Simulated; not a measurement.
`N[SiH2]O[SiH3]` + CH₃SH → `CS[SiH2]O[SiH3]` + NH₃  (ligand exchange at the Si–N bond)

Computed with an electronic-structure code on PBE0-D4/def2-TZVP structures; ΔE is electronic, products minus reactants. CCSD(T)/CBS is the MP2 limit (def2-TZVPP, def2-QZVPP) plus CCSD(T) − MP2 in def2-TZVPP, frozen cores. This one scheme is used for every species. Functionals use def2-TZVPP. Each species was taken in one conformer, which may not be the lowest.

(1) Is it downhill or uphill in electronic energy at CCSD(T)/CBS, and by how much? (Best estimate.)

(2) What do these levels give: PBE0-D4, ωB97M-V, r2SCAN, SCS-MP2/def2-TZVPP, CCSD(T)/def2-TZVPP, CCSD/CBS(def2)? (Estimate.)

Largest T1 diagnostic among the species: 0.011.

Results:

(1) The program gave: Downhill: ΔE = -5.9 kJ/mol.

(2) Computed: PBE0-D4 -10.7, ωB97M-V -2.6, r2SCAN -5.3, SCS-MP2/def2-TZVPP -0.1, CCSD(T)/def2-TZVPP -2.4, CCSD/CBS(def2) -1.6 kJ/mol.

The D4 term adds −11.4 kJ/mol with B3LYP and −6.5 kJ/mol with PBE0; it sums over pairs of atoms, weighted by their polarisabilities, and B3LYP, whose exchange is more repulsive, gets the larger term. From PBE to PBE0 (25 % exact exchange), in def2-TZVPP and without D4, ΔE moves by +3.2 kJ/mol. In def2-TZVPP, CCSD(T) changes the Hartree–Fock value by −18.5 kJ/mol (the triples alone add −4.2 kJ/mol) and MP2 changes it by −21.7 kJ/mol.

B3LYP here is the variant with VWN-RPA as its local correlation; programs differ in this.

Wall times of runs on species here (4 to 13 atoms): PBE0-D4/def2-TZVPP single point (4 runs), 0.35 to 4.9 s each; wB97M-V/def2-TZVPP single point (4 runs), 1.1 to 17 s each; CCSD(T)/def2-QZVPP single point (2 runs), 10 to 14 s each; CCSD(T)/def2-TZVPP single point (4 runs), 1.4 s to 5.3 min each. They ran on 2 to 4 threads of various AMD EPYC, Arm Neoverse and Intel Xeon processors (where recorded). Some hosts were shared, and the program was a development build.
